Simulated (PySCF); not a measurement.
## Finite-field polarisability of Tl⁺ (thallium, charge +1)

[Xe] 4f14 5d10 6s2, closed-shell 1S. All numbers are calculated (PySCF 2.14, scalar relativity through the core potential, in aug-cc-pwCVDZ-PP with ECP60MDF). Frozen: 5s2 5p6 5d10. Energy changes in a uniform field (μhartree):

```tsv
axis	F (au)	HF	MP2	CCSD	CCSD(T)
x	0.0029	-99.318	-96.089	-94.506	-94.506
x	0.0058	-397.363	-384.442	-378.110	-378.110
```

Derive α along x at CCSD(T) from the two fields.

With ΔE = −αF²/2 − γF⁴/24, α = −(16 ΔE(F) − ΔE(2F))/(6F²) = 22.47 bohr³.

And the mean polarisability at each level?

HF 23.62, MP2 22.85, CCSD 22.47, CCSD(T) 22.47 bohr³.

A double-zeta set is small for polarisabilities.
